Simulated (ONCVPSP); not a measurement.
Building the ONCV potential for gadolinium (Gd) (PBEsol, scalar-relativistic).

ONCVPSP 4.0.1 input, shortened (lines: element, Z, core and valence counts, functional; n l f; lmax; l rc ep ncon nbas qcut; lloc lpopt rc5 dvloc0; l nproj debl; icmod fcfact rcfact), PBEsol, scalar-relativistic:

```
  Gd 64.00    9    5  -116133      upf
    1    0    2.00
    2    0    2.00
    2    1    6.00
    3    0    2.00
    3    1    6.00
    3    2   10.00
    4    0    2.00
    4    1    6.00
    4    2   10.00
    4    3    7.00
    5    0    2.00
    5    1    6.00
    5    2    1.00
    6    0    2.00
    3
    0    2.15    0.00    4    9    7.10
    1    0.60    0.00    4    7   14.50
    2    3.35    0.00    5    9    5.20
    3    1.30    0.00    5   10   11.60
    4    5    0.40    0.00
    0    2    3.30
    1    2    2.30
    2    1    2.40
    3    2    2.50
    3    3.50    1.45
```

Question: Is a potential produced?

Answer: No. ONCVPSP 4.0.1 stopped with "oncvpsp: lschvkbb ERROR 2 1 100": the bound-state solver with the separable projectors failed. The 5p radius of 0.60 bohr lies inside the outermost node of the all-electron wave at 0.70 bohr.

The ONCVPSP run behind this lasted 3.6 s of wall time on one thread (processor not recorded).
